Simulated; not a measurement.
C10H14F2MnO4, that is cis-[MnF2(acac)2]- with one electron fewer. Total charge 0; quartet. Geometry PBE-D4/def2-SVP, that of the charge -1 quintet.

```
atom    x (Å)    y (Å)    z (Å)
 Mn1  -1.4766  -0.3271   0.5560
  F2  -1.3683  -1.0315   2.1997
  F3  -3.2570  -0.4057   0.4682
  O4   0.5371  -0.1483   0.5598
  C5   1.3600  -1.0857   0.8386
  C6   2.6934  -0.6077   1.3909
  C7   1.1290  -2.4663   0.6887
  C8  -0.0726  -3.0115   0.1418
  C9  -0.2152  -4.5311   0.0891
 O10  -1.0424  -2.3393  -0.2979
 H11   3.4360  -1.4207   1.5090
 H12   3.1064   0.1789   0.7261
 H13   2.5170  -0.1283   2.3770
 H14   1.9234  -3.1600   1.0017
 H15   0.7346  -5.0723   0.2713
 H16  -0.6345  -4.8269  -0.8938
 H17  -0.9537  -4.8418   0.8587
 O18  -1.3379   1.8092   1.1734
 C19  -0.7886   2.6910   0.4629
 C20  -0.3345   3.9581   1.1864
 C21  -0.5509   2.5984  -0.9408
 C22  -0.8869   1.4775  -1.7281
 C23  -0.6354   1.5284  -3.2286
 O24  -1.3936   0.3815  -1.3176
 H25   0.5397   3.7045   1.8231
 H26  -0.0502   4.7823   0.5025
 H27  -1.1395   4.2980   1.8688
 H28  -0.1003   3.4635  -1.4491
 H29  -0.2367   2.5029  -3.5711
 H30  -1.5804   1.3069  -3.7663
 H31   0.0783   0.7227  -3.5004
```

Single mean-field runs in def2-TZVP are fitted with def2-universal-jkfit. At HF/def2-TZVP, PBE-D4/def2-TZVP, BLYP-D4/def2-TZVP, r2SCAN-D4/def2-TZVP and others the charge 0 quartet is spin-contaminated (final ⟨S²⟩ up to 5.07, 3.75 for a pure state).

Task: Estimate the α-spin orbital energies around the gap (eV) with HF/def2-TZVP, PBE-D4/def2-TZVP, BLYP-D4/def2-TZVP, r2SCAN-D4/def2-TZVP, PBE0-D4/def2-TZVP.

Result: 
```
orbital  HF/def2-TZVP  PBE-D4/def2-TZVP  BLYP-D4/def2-TZVP  r2SCAN-D4/def2-TZVP  PBE0-D4/def2-TZVP
 HOMO−5        -13.38             -6.91              -6.82                -7.60              -9.21
 HOMO−4        -13.07             -6.86              -6.77                -7.39              -8.73
 HOMO−3        -13.02             -6.58              -6.50                -7.20              -8.59
 HOMO−2        -12.24             -6.43              -6.34                -6.71              -7.69
 HOMO−1        -10.72             -6.02              -5.89                -6.26              -7.14
   HOMO         -8.61             -5.90              -5.77                -6.16              -7.02
   LUMO         -1.45             -5.18              -5.04                -5.48              -5.34
 LUMO+1          1.93             -3.91              -3.76                -4.10              -3.33
 LUMO+2          2.64             -2.51              -2.38                -2.40              -1.69
 LUMO+3          3.07             -2.46              -2.33                -2.34              -1.60
 LUMO+4          3.34              0.01               0.02                 0.72               0.76
 LUMO+5          3.56              0.44               0.44                 0.86               1.25
 β HOMO         -8.60             -6.04              -5.90                -6.26              -7.13
 β LUMO          1.32             -4.05              -4.09                -3.61              -2.36
```

Cost: 5 timed runs behind this (inputs of 31 atoms) needed 4.5 to 13 s of wall time each (median 5.5 s), on one NVIDIA H100 GPU, with 2 threads of AMD EPYC 7R13. Among them: PBE-D4/def2-TZVP single point, 4.8 s; BLYP-D4/def2-TZVP single point, 5.5 s; r2SCAN-D4/def2-TZVP single point, 7 s; PBE0-D4/def2-TZVP single point, 13 s. Launch command: `dft run in.yaml --threads 2 --pin off --events-out ev --progress --plain --max-ram 22528MiB --backend cuda --devices 0, --max-vram 18GiB`. This isn't a like-for-like benchmark. The hosts and some GPUs were shared, and the program was a development build.
